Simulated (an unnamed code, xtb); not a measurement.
## C5H7BSe: which of two isomers lies lower

Structure X: `CBc1ccc[se]1`, a singlet. Structure Y: `Bc1cc(C)c[se]1`, a singlet. Both are isolated molecules in the gas phase, relaxed with r2SCAN-D4/def2-SVP; the shapes shown needn't be the lowest conformers.

X (Å):

```xyz
14

C    -0.5632    0.4169   -2.2925
C    -0.9706    0.4960    0.4231
C    -1.2362   -0.0301    1.6836
C    -1.2801    0.8905    2.7597
C    -1.0482    2.2004    2.3925
B    -0.8641   -0.2505   -0.9085
Se   -0.7446    2.3655    0.5779
H     0.3339   -0.0467   -2.7421
H    -1.3791    0.1844   -3.0011
H    -0.4181    1.5089   -2.2803
H    -1.0314   -1.4539   -0.8585
H    -1.3999   -1.1043    1.8133
H    -1.4795    0.5986    3.7943
H    -1.0336    3.0706    3.0512
```

Y (Å):

```yaml
atoms:
  - { symbol: C, position_ang: [0.8775, -1.3519, -0.8799] }
  - { symbol: C, position_ang: [-0.1927, -0.4864, -1.0915] }
  - { symbol: C, position_ang: [-1.2772, -0.5545, -0.1757] }
  - { symbol: C, position_ang: [-2.4987, 0.3138, -0.2729] }
  - { symbol: C, position_ang: [-1.0850, -1.5069, 0.8135] }
  - { symbol: B, position_ang: [2.1558, -1.5010, -1.6859] }
  - { symbol: Se, position_ang: [0.5201, -2.4007, 0.6471] }
  - { symbol: H, position_ang: [3.0039, -2.3048, -1.3764] }
  - { symbol: H, position_ang: [2.3195, -0.7946, -2.6545] }
  - { symbol: H, position_ang: [-0.1817, 0.2125, -1.9349] }
  - { symbol: H, position_ang: [-3.0126, 0.1688, -1.2373] }
  - { symbol: H, position_ang: [-2.2326, 1.3815, -0.2048] }
  - { symbol: H, position_ang: [-3.2164, 0.0924, 0.5297] }
  - { symbol: H, position_ang: [-1.7817, -1.7367, 1.6225] }
```

**Question.** Estimate E(Y) − E(X) at the level CCSD(T)/def2-SVP + ΔMP2/def2-TZVPP.

**Answer.** Calculated at CCSD(T)/def2-SVP + ΔMP2/def2-TZVPP: E(Y) − E(X) = +8.9 kcal/mol, so structure X lies lower.

The same difference at several levels:

```
                             level            geometry  E(Y) − E(X) (kcal/mol)  departure from the last row (kcal/mol)  job, with rough time for the two
                          GFN2-xTB            GFN2-xTB                      −5.7                                   −14.6                      optimisation
                         HF/STO-3G            GFN2-xTB                      +6.5                                    −2.4              single point, 0.58 s
      r2SCAN-D4/def2-SVP//GFN2-xTB            GFN2-xTB                      +8.8                                    −0.1               single point, 5.1 s
                r2SCAN-D4/def2-SVP  r2SCAN-D4/def2-SVP                      +9.6                                    +0.7             optimisation, 1.8 min
                       HF/def2-SVP  r2SCAN-D4/def2-SVP                      +8.5                                    −0.5           part of the CCSD(T) run
                      MP2/def2-SVP  r2SCAN-D4/def2-SVP                      +7.7                                    −1.2           part of the CCSD(T) run
                  CCSD(T)/def2-SVP  r2SCAN-D4/def2-SVP                      +7.8                                    −1.1                      single point
CCSD(T)/def2-SVP + ΔMP2/def2-TZVPP  r2SCAN-D4/def2-SVP                      +8.9                                                       single point, 2 min
```

As drawn, Y has 1 C–C, 1 B–H in place of 1 C–B, 1 C–H.

GFN2-xTB puts the two in the other order. The largest departure from CCSD(T)/def2-SVP + ΔMP2/def2-TZVPP is that of GFN2-xTB, 14.6 kcal/mol. The last row adds to CCSD(T) the change of the MP2 difference between the two basis sets, here +1.1 kcal/mol.

With thermal terms from frequencies at re-optimised GFN2-xTB minima (ideal gas, soft modes damped towards free rotors, one conformer each, 298.15 K, 1 atm): on the last row, ΔE + ΔZPE = +8.3, ΔH = +8.4, ΔG = +8.5 kcal/mol.

The correlated steps freeze 15 core orbitals; the filled d shell of Se is correlated, in a basis made for valence electrons. Run with the unnamed code, xtb 6.7.1; the last row on 4 threads of Arm Neoverse V1 on a shared host.
